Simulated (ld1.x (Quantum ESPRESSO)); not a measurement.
Varying the ultrasoft potential for uranium (U)

Base potential:

```
Element                 : U
Generator               : ld1.x (Quantum ESPRESSO) 7.5
Type                    : ultrasoft
Functional              : PBE
Relativity              : scalar-relativistic
Frozen core             : [Xe] 4f14 5d10
Valence charge          : 14
Reference configuration : 5f3 6s2 6p6 6d1 7s0 7p0 (charge +2)
Partial waves           : 6s (bound): rcut 1.85, rcutus 2.10 bohr; 7s (bound, empty): rcut 1.85, rcutus 2.10 bohr; 6p (bound): rcut 2.40, rcutus 3.20 bohr; 7p (bound, empty): rcut 2.40, rcutus 3.20 bohr; 6d (bound): rcut 2.75, rcutus 3.85 bohr; 6d channel at 0.4 Ry: rcut 2.75, rcutus 3.85 bohr; 5f (bound): rcut 1.35, rcutus 1.70 bohr; 5f channel at -0.75 Ry: rcut 1.35, rcutus 1.70 bohr
Local potential         : all-electron potential smoothed inside 2.95 bohr (lloc = -1)
Core correction         : a·sin(br)/r model core inside 1.70 bohr
Augmentation charge     : PSQ, radius 1.15 bohr
```

All-electron outer shells of the reference configuration (PBE, scalar-relativistic, ld1.x):

```json
{"shell": "5p", "level (eV)": "-220.28", "outermost node (bohr)": "0.41", "outermost maximum (bohr)": "0.71"}
{"shell": "5d", "level (eV)": "-112.04", "outermost node (bohr)": "0.43", "outermost maximum (bohr)": "0.80"}
{"shell": "6s", "level (eV)": "-60.96", "outermost node (bohr)": "0.78", "outermost maximum (bohr)": "1.35"}
{"shell": "6p", "level (eV)": "-36.28", "outermost node (bohr)": "0.89", "outermost maximum (bohr)": "1.61"}
{"shell": "5f", "level (eV)": "-16.33", "outermost node (bohr)": "0.44", "outermost maximum (bohr)": "1.05"}
{"shell": "7s", "level (eV)": "-14.91", "outermost node (bohr)": "1.73", "outermost maximum (bohr)": "3.21"}
{"shell": "6d", "level (eV)": "-14.18", "outermost node (bohr)": "1.07", "outermost maximum (bohr)": "2.29"}
{"shell": "7p", "level (eV)": "-10.12", "outermost node (bohr)": "2.15", "outermost maximum (bohr)": "4.12"}
```

Cutoffs, loose and tight: the cutoffs (Ry, on a coarse ladder) from which the occupation-weighted sum of valence levels, in a spherical-Bessel basis at the reference potential, stays within 10 and 1 mRy of its value at 400 Ry. They do not see the model core or the augmentation charge, which bear on the density cutoff. Test errors are all-electron minus pseudo excitation energies from the reference, over the configurations 5f3 6s2 6p6 6d1 7s2 7p0; 5f3 6s2 6p6 6d1 7s1 7p0; 5f3 6s2 6p6 6d0 7s0 7p0; 5f4 6s2 6p6 6d0 7s2 7p0; 5f3 6s2 6p6 6d1 7s1.5 7p0; 5f3 6s2 6p6 6d1 7s0 7p1; 5f3 6s2 6p6 6d1 7s0 7p2. A dash means not determined; rows that change the core or the reference have their own tests. The largest error is taken over the tests solved by every variant that gives reliable tests at all: 5f3 6s2 6p6 6d0 7s0 7p0; 5f3 6s2 6p6 6d1 7s1 7p0; 5f3 6s2 6p6 6d1 7s1.5 7p0; 5f3 6s2 6p6 6d1 7s2 7p0; 5f4 6s2 6p6 6d0 7s2 7p0.

Cutoffs are not given where the Bessel-basis levels miss the radial ones by over 6 mRy, ghosts where they miss by over 20 mRy; a channel whose overlap is not positive is not tested.

A file whose overlap is not positive is unfit for use, and its test errors describe a broken file.

```tsv
change	outcome	bound ghosts	largest test error (meV)
base	generated, overlap not positive	not determined (overlap not positive)	-150
local potential all-electron potential smoothed inside 3.00 bohr (lloc = -1)	generated, overlap not positive	not determined (overlap not positive)	-93
waves 6s (bound): rcut 1.85, rcutus 2.42 bohr; 7s (bound): rcut 1.85, rcutus 2.42 bohr	generated, overlap not positive	not determined (overlap not positive)	-150
all radii but the core radius scaled by about 1.22 (s 2.56, p 3.92, d 4.70, f 2.08 bohr, rcut 2.26/2.94/3.36/1.64); local potential all-electron potential smoothed inside 3.60 bohr (lloc = -1); augmentation PSQ, radius 1.40 bohr	failed: chargeps: negative rho	–	–
waves 5f (bound): rcut 1.35, rcutus 2.02 bohr; 5f channel at -0.75 Ry: rcut 1.35, rcutus 2.02 bohr	generated, overlap not positive	not determined (overlap not positive)	-156
waves 6d (bound): rcut 2.75, rcutus 4.22 bohr; 6d channel at 0.4 Ry: rcut 2.75, rcutus 4.22 bohr	generated, overlap not positive	not determined (overlap not positive)	-159
augmentation PSQ, radius 1.45 bohr	failed: chargeps: negative rho	–	–
wave 5f channel at -0.75 Ry: rcut 1.35, rcutus 1.70 bohr becomes 5f channel at -0.25 Ry: rcut 1.35, rcutus 1.70 bohr	generated, overlap not positive	not determined (overlap not positive)	-149
core correction a·sin(br)/r model core inside 1.74 bohr	generated, overlap not positive	not determined (overlap not positive)	-147
```

Q: What comes out with this change to the base: waves 6p (bound): rcut 2.40, rcutus 3.28 bohr; 7p (bound): rcut 2.40, rcutus 3.28 bohr?

A: outcome: generated, overlap not positive; bound ghosts: not determined (overlap not positive); largest test error (meV): -183. A file whose overlap is not positive is unfit for use, and its test errors describe a broken file.

Q: What comes out with this change to the base: local potential all-electron potential smoothed inside 1.85 bohr (lloc = -2)?

A: outcome: generated, overlap not positive; bound ghosts: not determined (overlap not positive); largest test error (meV): +46. A file whose overlap is not positive is unfit for use, and its test errors describe a broken file.

Cost: 11 timed runs behind this (2 unconverged or failed) lasted 0.18 to 2.7 s of wall time each (median 2.7 s), on one thread (processor not recorded).
